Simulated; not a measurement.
Program: an electronic-structure code.

The input (input.yaml):

```yaml
crystal:
  periodic: [false, false, false]
  atoms:
    - { symbol: C, position_ang: [-0.800163, 1.024792, 0.229615] }
    - { symbol: O, position_ang: [0.616506, 0.748474, -0.29575] }
    - { symbol: Si, position_ang: [1.044611, -0.973146, -0.790157] }
    - { symbol: Cl, position_ang: [1.057897, -2.195534, 1.127714] }
    - { symbol: H, position_ang: [-1.043677, 2.090945, 0.417129] }
    - { symbol: H, position_ang: [-0.87498, 0.460939, 1.176246] }
    - { symbol: H, position_ang: [-1.473637, 0.583258, -0.485035] }
    - { symbol: H, position_ang: [2.337567, -0.58443, -1.320231] }
    - { symbol: H, position_ang: [0.043583, -1.580118, -1.793428] }
basis:
  gaussian: { orbitals: "6-31G" }
hamiltonian:
  xc: pbe
  dispersion: d4
md:
  timestep: 0.25
  n_steps: 25
  ensemble: nve
  temperature: 500.0
  initial_velocities: maxwell_boltzmann
  seed: 199052
  temperature_schedule: [{ n_steps: 10, end_temperature: 100.0 }]
scf:
  lower_state_search: "off"
```

Launched with:

```bash
$ dft run input.yaml --threads 1 --pin off --max-ram 2048MiB --backend cpu --events-out ev --progress --plain --runs-dir out
```

What happens when this is run?

The input was rejected before any iteration.

```
Error: invalid value for `md.temperature_schedule`: only applies to ensemble: nvt_langevin, nvt_nose_hoover or npt_langevin, whose set-point it moves — drop it or switch ensemble
```

The PBE-D4/6-31G dynamics run behind this (9 atoms in its input) lasted 0.04 s of wall time on one thread of Arm Neoverse N1. The host was shared with other jobs. The program was a development build.
